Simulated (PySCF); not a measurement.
hexachlorodisiloxane (Cl6OSi2), singlet, geometry from GFN2-xTB.

PySCF was given this input:
```python
from pyscf import gto, scf, dft

mol = gto.M(
    atom='''
Cl    2.251618    0.115588   -1.777728
Si    1.565282    0.367784    0.079931
Cl    2.564359   -0.722954    1.417208
Cl    1.478914    2.297908    0.587097
O     0.049417   -0.209575    0.101454
Si   -1.550659   -0.429797   -0.049911
Cl   -2.087614    0.283562   -1.836766
Cl   -2.414397    0.574750    1.443541
Cl   -1.828177   -2.399161    0.094182
''',
    basis='3-21g',
    charge=0,
    spin=0,
    verbose=5,
)

mf = dft.RKS(mol)
mf.xc = 'pbe'
mf.kernel()
```

Problem. What does this run give for the total energy, HOMO energy, Mulliken (on the basis functions themselves) charges in atom order?

Solution. 
| Quantity | Value |
|---|---|
| total energy | -3397.3771 Eh |
| HOMO energy | -8.54 eV |
| Mulliken (on the basis functions themselves) charges in atom order | Cl1 -0.22, Si2 1.04, Cl3 -0.22, Cl4 -0.22, O5 -0.75, Si6 1.04, Cl7 -0.22, Cl8 -0.22, Cl9 -0.22 |
